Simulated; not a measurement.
Reactions of `BC(=C)NCF`.

Program: an electronic-structure code. Geometries: PBE0-D4/def2-TZVP. ΔE: electronic, gas phase. CBS: MP2 limit from def2 TZ/QZ plus the TZ coupled-cluster correction, frozen cores. This one scheme is used for every species. DFT in def2-TZVPP. For Ge outer-core shells are correlated without core-valence functions, which leaves a few kJ/mol of doubt a bond. Scalar relativity is left out up to krypton. Each species was taken in one conformer, which may not be the lowest.

```
                                                 reaction  PBE0-D4 (kJ/mol)  HF/CBS(def2) (kJ/mol)
          `BC(=C)NCF` + `OB(S)Cl` → `BSB(O)Cl` + `C=CNCF`               -48                    -45
          `BC(=C)NCF` + `CC(N)=O` → `BNC(C)=O` + `C=CNCF`               -85                    -97
                `BC(=C)NCF` + `N#CO` → `BOC#N` + `C=CNCF`               -91                   -116
   `BC(=C)NCF` + `[OH][GeH3]` → `BC(=C)[O][GeH3]` + `NCF`                22                     17
 `BC(=C)NCF` + `[NH2][GeH3]` → `BC(=C)[NH][GeH3]` + `NCF`                -1                      0
`BC(=C)NCF` + `C=C(O)[SiH3]` → `BOC(=C)[SiH3]` + `C=CNCF`              -110                   -123
            `BC(=C)NCF` + `C=CCO` → `B/C=C/CO` + `C=CNCF`                -1                     -9
```

Q: Give the CCSD(T)/CBS values in the same order. (An estimate is asked.)

A: Computed: -47, -90, -98, 21, -2, -114, 2 kJ/mol.

Largest T1 diagnostic: 0.016, for `BOC#N`.

Wall times of runs on species here (4 to 13 atoms): PBE0-D4/def2-TZVPP single point (17 runs), 0.4 to 3.8 s each on 2 to 4 threads, plus one NVIDIA H100 GPU for one of the runs; PBE0-D4/def2-TZVP vibrational analysis (12 runs), 11 s to 3.8 min each on 2 to 4 threads. They ran on various AMD EPYC, Arm Neoverse and Intel Xeon processors (where recorded). Some hosts and some GPUs were shared, and the program was a development build.
